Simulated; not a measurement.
`C[CH2][Zn][NH2]` + H₂ → `[NH2][ZnH]` + `CC`  (hydrogenolysis of a Zn–C bond)

Isolated molecules relaxed with PBE0-D4/def2-TZVP; ΔE leaves out vibrations. CCSD(T)/CBS adds triple-zeta CCSD(T) − MP2 to the extrapolated MP2 energy (def2 sets, frozen cores). This one scheme is used for every species. Functionals use def2-TZVPP. B3LYP here is the variant with VWN-RPA as its local correlation; programs differ in this. HSE06 is defined as in plane-wave codes. Scalar relativity is left out up to krypton. One conformer a species, not always the lowest.

Task: Is it downhill or uphill in electronic energy at CCSD(T)/CBS, and by how much? (An estimate is asked.)

Result: The calculation gave: Downhill: ΔE = -47.9 kJ/mol.

Task: What do these levels give: revPBE-D4, B97M-V, B3LYP-D4, HSE06-D4, CAM-B3LYP-D4, revPBE, BLYP, r2SCAN, r2SCAN0, HSE06, HF/def2-SVP, CCSD(T)/def2-TZVPP? (Best estimate.)

Result: Computed: revPBE-D4 -45.6, B97M-V -67.2, B3LYP-D4 -55.1, HSE06-D4 -54.3, CAM-B3LYP-D4 -59.8, revPBE -53.4, BLYP -56.7, r2SCAN -52.8, r2SCAN0 -58.1, HSE06 -57.8, HF/def2-SVP -86.1, CCSD(T)/def2-TZVPP -52.0 kJ/mol.

Largest T1 diagnostic among the species: 0.016.

In def2-TZVPP, CCSD(T) changes the Hartree–Fock value by +33.9 kJ/mol (the triples alone add +6.0 kJ/mol) and MP2 by +42.8 kJ/mol. From r2SCAN to r2SCAN0 (25 % exact exchange), in def2-TZVPP and without D4, ΔE moves by −5.3 kJ/mol.

Wall times of runs on species here (2 to 11 atoms): CCSD(T)/def2-SVP single point (2 runs), 0.1 to 0.5 s each on 2 threads; PBE0-D4/def2-TZVP vibrational analysis (4 runs), 0.15 s to 2.7 min each on 2 to 4 threads. The processor was Arm Neoverse V1 (where recorded). Some hosts were shared, and the program was a development build.
